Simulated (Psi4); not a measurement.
Interaction energy of C3H6O ··· H4OSi (SMILES CC(C)=O and O[SiH3]). Monomers: optimised at B3LYP-D3(BJ) (def2-TZVP), held rigid. Orientation: lowest of the rigid-body minima from ten starts at GFN2-xTB. The monomers approach along the line of their centres of mass (distance R); nothing else relaxes.

Levels of theory: PBE/def2-TZVP, counterpoise-corrected (Psi4); PBE-D3(BJ)/def2-TZVP, counterpoise-corrected (Psi4); SAPT0/jun-cc-pVDZ, frozen core (Psi4).

Interaction energies in kcal/mol; the last columns give the difference from SAPT0:

| R / Å | PBE/def2-TZVP | PBE-D3(BJ)/def2-TZVP | SAPT0/jun-cc-pVDZ | PBE/def2-TZVP − SAPT0/jun-cc-pVDZ | PBE-D3(BJ)/def2-TZVP − SAPT0/jun-cc-pVDZ |
|---|---|---|---|---|---|
| 3.74 | 6.03 | 4.11 | 3.16 | 2.87 | 0.96 |
| 3.89 | -1.30 | -3.07 | -3.25 | 1.95 | 0.18 |
| 4.13 | -6.12 | -7.63 | -7.38 | 1.26 | -0.25 |
| 4.32 | -6.95 | -8.26 | -7.99 | 1.04 | -0.27 |
| 4.48 | -6.75 | -7.91 | -7.69 | 0.94 | -0.22 |
| 4.68 | -6.02 | -7.00 | -6.86 | 0.84 | -0.14 |
| 5.06 | -4.37 | -5.06 | -5.01 | 0.64 | -0.05 |
| 5.36 | -3.28 | -3.80 | -3.80 | 0.53 | 0.01 |
| 5.85 | -2.06 | -2.37 | -2.46 | 0.40 | 0.09 |
| 6.51 | -1.16 | -1.32 | -1.46 | 0.30 | 0.14 |
| 7.53 | -0.57 | -0.62 | -0.74 | 0.18 | 0.12 |
| 8.85 | -0.28 | -0.30 | -0.37 | 0.08 | 0.06 |

PBE/def2-TZVP is furthest from SAPT0/jun-cc-pVDZ at 3.74 (2.87 kcal/mol, above); its mean absolute difference over the points is 0.92 kcal/mol.

PBE-D3(BJ)/def2-TZVP is furthest from SAPT0/jun-cc-pVDZ at 3.74 (0.96 kcal/mol, above); its mean absolute difference over the points is 0.21 kcal/mol.
